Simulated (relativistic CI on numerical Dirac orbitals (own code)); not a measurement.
## One change at a time: Lr LII

Base calculation: Dirac-Coulomb-Breit CI, KLI orbitals optimised for each configuration, model QED, unscaled Slater integrals.

Configurations in the expansion (outside the closed core [Ar] 3d10 4p6 4d10): 4s2.4f6, 4s2.4f5.5s, 4s2.4f5.5p, 4s.4f7, 4s2.4f5.6s. Levels of other configurations are missing.

Variants: (1) one mean potential for all configurations. Shifts of the energy above 4s2.4f6 3P_0, in cm⁻¹, for the lowest level and the first level of each name with at least 55 % of one term (blank where a level changes its place among those of its configuration and J or its character, or is not in the variant):

```csv
Level,Base,Δ(1)
4s2.4f6 3P_0,0,0
4s2.4f6 7F_0,371469,-1541
4s2.4f6 5D_0,551829,-1211
4s2.4f6 3O_11,662886,-1951
```

At this charge energies of transitions that change n are usually good to better than 1 %, and those within a shell (Δn = 0) to a few per cent.

Ionisation energy from the two ground configurations alone: base 2860.69 eV. The NIST ASD value (theoretical) is 2780 eV. The gap of more than 2 % comes from missing correlation, or from a tabulated value that is itself an estimate.

LS names give the leading component of a level, which can be under half, so a name can repeat, a term be missing and a line seem to break the LS rules.

Run times: of two timed runs behind this, the shorter took 1 s of wall time and the longer 1.1 s, on one thread (processor not recorded).
